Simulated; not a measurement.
Consider the ligand exchange at the Si–C bond: `N=CC([SiH3])Cl` + `CNC` → `CN(C)[SiH3]` + `N=CCCl`.

Computed with an electronic-structure code on PBE0-D4/def2-TZVP structures; ΔE is electronic, products minus reactants. CBS: MP2 limit from def2 TZ/QZ plus the TZ coupled-cluster correction, frozen cores. DFT in def2-TZVPP. One conformer a species, not always the lowest.

```json
{"level": "B97M-V", "ΔE (kcal/mol)": "-14.1", "difference from CCSD(T)/CBS": "-0.7"}
{"level": "CAM-B3LYP-D4", "ΔE (kcal/mol)": "-14.6", "difference from CCSD(T)/CBS": "-1.2"}
{"level": "ωB97M-V", "ΔE (kcal/mol)": "-13.7", "difference from CCSD(T)/CBS": "-0.3"}
{"level": "revPBE", "ΔE (kcal/mol)": "-11.3", "difference from CCSD(T)/CBS": "2.1"}
{"level": "BHLYP", "ΔE (kcal/mol)": "-14.8", "difference from CCSD(T)/CBS": "-1.4"}
{"level": "RPA@PBE/def2-TZVPP", "ΔE (kcal/mol)": "-13.1", "difference from CCSD(T)/CBS": "0.3"}
{"level": "MP2/def2-SVP", "ΔE (kcal/mol)": "-13.5", "difference from CCSD(T)/CBS": "-0.1"}
{"level": "CCSD/def2-SVP", "ΔE (kcal/mol)": "-13.4", "difference from CCSD(T)/CBS": "0.0"}
{"level": "HF/def2-QZVPP", "ΔE (kcal/mol)": "-15.3", "difference from CCSD(T)/CBS": "-1.9"}
{"level": "HF/CBS(def2)", "ΔE (kcal/mol)": "-15.3", "difference from CCSD(T)/CBS": "-1.9"}
{"level": "CCSD(T)/CBS", "ΔE (kcal/mol)": "-13.4", "difference from CCSD(T)/CBS": "0"}
```

Question: What do rigid-rotor, harmonic-oscillator terms from PBE0-D4/def2-TZVP frequencies (298.15 K, 1 bar) make of the CCSD(T)/CBS value? (An estimate is asked.)

Answer: Computed: ΔZPE = 0.0 kcal/mol, ΔH = -13.5 kcal/mol, ΔS = -2 J/(mol·K), ΔG = -13.4 kcal/mol.

Largest T1 diagnostic among the species: 0.012.

Leaving LDA and LC-ωPBE aside and taking each functional with its dispersion term where it has one, the values, not all of them listed here, spread over 2.6 kcal/mol, from BHLYP-D4 to PBE-D4. LDA lies −1.7 kcal/mol from PBE without D4. From PBE to PBE0 (25 % exact exchange), in def2-TZVPP and without D4, ΔE moves by −1.0 kcal/mol.

CCSD(T)/CBS has its own doubt, a few kJ/mol and more with outer-core shells, so smaller differences from it don't rank the levels.

Wall times of runs on species here (8 to 13 atoms): PBE-D4/def2-TZVPP single point (4 runs), 1.6 to 3 s each; BHLYP-D4/def2-TZVPP single point (4 runs), 1.7 to 3.9 s each; LC-wPBE/def2-TZVPP single point (2 runs), 2.4 to 3.2 s each; B97M-V/def2-TZVPP single point (4 runs), 4.3 to 10 s each; PBE0-D4/def2-TZVP relaxation (4 runs), 12 to 39 s each; PBE0-D4/def2-TZVP vibrational analysis (4 runs), 67 s to 3.1 min each. They ran on 2 to 4 threads of various Arm Neoverse and Intel Xeon processors (where recorded). Some hosts were shared with other jobs. The program was a development build.
